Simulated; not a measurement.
Question: Ionisation of neutral hassium, [Rn] 5f14 6d6 7s2, to [Rn] 5f14 6d5 7s2 as the strength of local exchange is varied. Calculated with a radial shooting solver on a logarithmic mesh with Libxc functionals: non-relativistic Kohn-Sham, Slater X-alpha exchange (alpha = 2/3 is LDA exchange), no correlation, spin-polarised, spherical densities, point nucleus; open shells are filled with parallel spins first (spin-orbit coupling, left out, can overturn this in heavy ions); relativity is left out, which matters for an element this heavy.

alpha  E(Hs) (hartree)  exchange (hartree)  IE (eV)  -e of the level emptied (eV)  <r> of it (bohr)
0.552      -37442.2356           -448.0824    8.920                    4.867 (6d)             2.049
0.66       -37530.0103           -537.0512   10.014                    5.834 (6d)             2.000
0.667      -37535.7068           -542.8323   10.087                    5.900 (6d)             1.997
0.732      -37588.6450           -596.5991   10.782                    6.522 (6d)             1.970
?          -37616.3664           -624.7844   11.154                    6.858 (6d)             1.956

Which alpha was used in the last row?

Answer: alpha = 0.766. NIST Atomic Spectra Database: 7.6 +/- 0.5 eV (semi-empirical). The central value is not met in this range of alpha. Relativity is left out here, which matters for elements this heavy. Open shells are spherical and high-spin; term and fine-structure splittings are not resolved.

Run times: 10 timed runs behind this needed 0.19 to 0.21 s of wall time each (median 0.21 s), on one thread (processor not recorded).
